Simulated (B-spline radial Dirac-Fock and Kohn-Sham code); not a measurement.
## Electron-impact ionisation of C⁺

System: C⁺, configuration 1s2 2s2 2p1.

Input file task.json (cfg lists n, l and occupation; rrms is the nuclear radius in fm):

```json
{"items": [{
  "Z": 6,
  "q": 1,
  "cfg": [[1, 0, 2], [2, 0, 2], [2, 1, 1]],
  "A": 12,
  "rrms": 2.4702,
  "do": "impact",
  "T": [10.0, 15.0, 20.0, 30.0, 40.0, 50.0, 70.0, 100.0, 150.0, 200.0, 300.0, 500.0, 1000.0, 2000.0, 3000.0, 5000.0, 10000.0, 15000.0, 20000.0, 30000.0, 50000.0, 100000.0, 200000.0, 300000.0, 1000000.0],
  "ie": 24.3831
}]}
```

Command: `python xray2_run.py task.json out`

These are calculated numbers from a radial B-spline solver; the model is the relativistic binary-encounter-Bethe (RBEB) model with Dirac-Fock orbital kinetic energies; direct ionisation only. For shells bound by less than 100 eV the term U + B of the denominator is divided by n when n is 3 or more, and by 2 for n = 1, 2 in singly charged ions. Excitation-autoionisation and multiple ionisation are left out; it is a semi-empirical estimate, least reliable for totals near the maximum.

Orbital inputs (open shells are filled statistically over j, and the NIST value is set on the highest orbital of the configuration average):

| subshell | N | B (eV) | source of B | U (eV) |
| --- | --- | --- | --- | --- |
| 1s | 2 | 323.9 | Dirac-Fock −ε | 438.0 |
| 2s | 2 | 31.41 | Dirac-Fock −ε | 48.54 |
| 2p1/2 | 0.33 | 24.39 | NIST ionisation energy + computed splitting | 43.06 |
| 2p3/2 | 0.67 | 24.38 | NIST ionisation energy | 43.02 |

Q: What cross sections does the model give, and where is the maximum?

A: On this grid the total peaks at 100 eV with 0.504 × 10⁻¹⁶ cm², about 4.1 times the lowest threshold.

```tsv
T (eV)	total (b)	K shell (b)	L shell (b)
30	5.42e+06	–	5.42e+06
40	2.10e+07	–	2.10e+07
50	3.29e+07	–	3.29e+07
70	4.52e+07	–	4.52e+07
100	5.04e+07	–	5.04e+07
150	4.90e+07	–	4.90e+07
200	4.51e+07	–	4.51e+07
300	3.78e+07	–	3.78e+07
500	2.83e+07	97900	2.82e+07
1000	1.77e+07	207000	1.75e+07
2000	1.05e+07	215000	1.03e+07
3000	7.60e+06	191000	7.41e+06
5000	5.01e+06	150000	4.86e+06
10000	2.82e+06	98200	2.73e+06
15000	2.01e+06	74200	1.94e+06
20000	1.59e+06	60400	1.53e+06
30000	1.14e+06	44900	1.10e+06
50000	762000	31000	731000
100000	461000	19400	442000
200000	304000	13100	291000
300000	252000	11000	241000
1e+06	193000	8700	185000
```
